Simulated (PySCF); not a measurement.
Someone meant to run B3LYP/3-21G (PySCF) on ClRb, charge -1, doublet, at a GFN2-xTB geometry (such geometries of metal compounds can be far from the true shape) (a state made from the parent by changing its charge; the spin is typed, not shown lowest) (all electrons, no relativity) (in this run its highest filled SCF level lies above zero, so its values depend strongly on the basis, on diffuse functions most of all).

Input for PySCF:
```python
from pyscf import gto, scf, dft

mol = gto.M(
    atom='''
Rb   -0.00000000   -0.00000000   -1.23734053
Cl    0,00000000    0.00000000    2.69303528
''',
    basis='3-21g',
    charge=-1,
    spin=1,
    verbose=5,
)

mf = dft.UKS(mol)
mf.xc = 'b3lyp'
mf.kernel()
```

What the program printed (banner, timings and long lists left out):

```
PySCF version 2.14.0

[INPUT] verbose = 5
[INPUT] max_memory = 4000
[INPUT] num. atoms = 2
[INPUT] num. electrons = 55
[INPUT] charge = -1
[INPUT] spin (= nelec alpha-beta = 2S) = 1
[INPUT] symmetry False subgroup None
[INPUT] Mole.unit = angstrom
[INPUT] Symbol           X                Y                Z      unit          X                Y                Z       unit  Magmom
[...]
[INPUT] ---------------- BASIS SET ----------------
[INPUT] l, kappa, [nprim/nctr], expnt,             c_1 c_2 ...
[INPUT] Rb
[...]
                                1033.0007         0.37195
                                226.90861         0.685729
[...]
                                66.26058          0.090751
                                20.91945          0.963941
[...]
                                7.877468          0.278357
                                2.705271          0.90761
[...]
                                0.723056          0.509699
                                0.259838          0.698246
[...]
                                0.033997          1.14155
[...]
                                66.26058          0.589125
                                20.91945          0.425825
[...]
                                7.877468          0.494454
                                2.705271          0.571857
[...]
                                0.723056          0.495173
                                0.259838          0.573724
[...]
                                0.033997          0.999865
[...]
                                10.840885         0.512725
                                3.050834          0.56998
[INPUT] Cl
[...]
                                207.857           0.380363
                                45.1554           0.67819
[...]
                                13.9765           0.0511338
                                3.8871            0.991337
[...]
                                0.526955          1.18252
[...]
                                13.9765           0.458682
                                3.8871            0.601962
[...]
                                0.526955          0.822321
[...]
nuclear repulsion = 269.006354838049
number of shells = 19
number of NR pGTOs = 93
number of NR cGTOs = 39
basis = 3-21g
ecp = {}

******** <class 'pyscf.dft.uks.UKS'> ********
method = UKS
initial guess = minao
damping factor = 0
level_shift factor = 0
DIIS = <class 'pyscf.scf.diis.CDIIS'>
diis_start_cycle = 1
diis_space = 8
diis_damp = 0
[...]
 -8.67803106e+00 -8.61775088e+00 -8.61775088e+00 -7.35941481e+00
 -7.30341453e+00 -7.30341453e+00 -4.30018743e+00 -4.26939972e+00
 -4.26939972e+00 -4.22694669e+00 -4.22694654e+00 -1.79138129e+00
 -9.60216279e-01 -8.79719121e-01 -8.79719121e-01 -5.54949485e-01
 -3.23595252e-01 -3.23595252e-01 -3.45588481e-03  6.94204652e-02
  6.94204652e-02  7.34755270e-02  9.36934435e-02  1.16592997e-01
  1.21402343e-01  1.21402343e-01  2.73056819e-01  3.54009143e-01
  5.63631455e-01  5.63631455e-01  7.43520532e-01]
multiplicity <S^2> = 0.75302065  2S+1 = 2.0030184
nelec by numeric integration = [28.00104086 27.00098589]
E1 = -5219.764059230454  E2 = 1568.888642460735  Ecoul = 1697.3585104116314  Exc = -128.4698679508966
cycle= 9 E= -3381.86906193167  delta_E= -8.68e-10  |g|= 2e-06  |ddm|= 0.000375
  alpha mo_energy =
[-5.40532768e+02 -1.00884607e+02 -7.20654370e+01 -6.52188642e+01
 -6.52100681e+01 -6.52100681e+01 -1.11128499e+01 -9.59176885e+00
 -8.67811180e+00 -8.61793511e+00 -8.61793511e+00 -7.36031316e+00
 -7.30413308e+00 -7.30413308e+00 -4.30046357e+00 -4.26948142e+00
 -4.26948142e+00 -4.22713798e+00 -4.22713778e+00 -1.79333811e+00
 -9.62229705e-01 -8.80708246e-01 -8.80708246e-01 -5.55619344e-01
 -3.24958015e-01 -3.24958015e-01 -7.38398066e-03  3.98150550e-02
  6.76081550e-02  6.76081550e-02  8.96190023e-02  1.08118369e-01
  1.21365144e-01  1.21365144e-01  2.70347136e-01  3.48929319e-01
  5.61020685e-01  5.61020685e-01  7.42014150e-01]
  beta  mo_energy =
[-5.40532700e+02 -1.00883803e+02 -7.20653249e+01 -6.52186599e+01
 -6.52100225e+01 -6.52100225e+01 -1.11126822e+01 -9.59060508e+00
 -8.67803220e+00 -8.61775204e+00 -8.61775204e+00 -7.35941718e+00
 -7.30341688e+00 -7.30341688e+00 -4.30018856e+00 -4.26940087e+00
 -4.26940087e+00 -4.22694786e+00 -4.22694770e+00 -1.79138262e+00
 -9.60217345e-01 -8.79720223e-01 -8.79720223e-01 -5.54951120e-01
 -3.23596734e-01 -3.23596734e-01 -3.45645477e-03  6.94199225e-02
  6.94199225e-02  7.34749881e-02  9.36932064e-02  1.16592470e-01
  1.21401833e-01  1.21401833e-01  2.73055620e-01  3.54008205e-01
  5.63630371e-01  5.63630371e-01  7.43519145e-01]
multiplicity <S^2> = 0.75301896  2S+1 = 2.0030167
nelec by numeric integration = [28.00104086 27.00098589]
E1 = -5219.764076452308  E2 = 1568.888659682545  Ecoul = 1697.3585283881378  Exc = -128.46986870559277
Extra cycle  E= -3381.86906193171  delta_E= -4.32e-11  |g|= 9.55e-07  |ddm|= 6.59e-05
converged SCF energy = -3381.86906193171  <S^2> = 0.75301896  2S+1 = 2.0030167
```

**Question.** What went wrong, and how is it mended?

**Answer.** A coordinate of atom 2 has a decimal comma. The run ends without an error, but with the wrong result: -3381.86906 Eh against -3384.59558 Eh for the correct input (2.73 Eh). Signs: nuclear repulsion 269.01 Eh in place of 84.69 Eh; electrons on the grid 55.002 in place of 55.000. Mend: use a decimal point.
```diff
-Cl    0,00000000    0.00000000    2.69303528
+Cl    0.00000000    0.00000000    2.69303528
 ''',
```
